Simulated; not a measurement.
Question: These are the eigenvalues of the occupied orbitals of an atom or ion with whole-number occupations (Ry). Calculated with a radial shooting solver on a logarithmic mesh with Libxc functionals: scalar-relativistic Kohn-Sham, AM05, spin-unpolarised, spherical densities, finite nucleus; Fermi nuclear charge, rms radius of each element as measured or else 0.836 A^(1/3) + 0.57 fm.

orbital  eigenvalue
1s        -9213.701
2s        -1747.137
2p        -1436.838
3s        -448.1524
3p        -362.6440
3d        -291.7699
4s        -118.6779
4p        -90.76061
4d        -63.84446
4f        -35.76397
5s        -29.23175
5p        -20.41575
5d        -11.44900
6s         -6.78225
6p         -4.56751
5f         -3.28722

Which element is it, and in what charge state? The configuration may be excited.

Answer: Z = 95, americium, charge +4: Am4+ in [Rn] 5f5. The list shows which subshells hold electrons but not how many an open one holds; the 1s level, -4606.9 hartree, gives Z - s = 96.0 by -(Z - s)^2/2, which with screening and relativity narrows Z to a few neighbours, and the depths of the outer levels then fix element, charge and occupations together.

Run time: the run behind this took 0.18 s of wall time on one thread of Arm Neoverse V2. The host was shared with other jobs, which can slow a run.
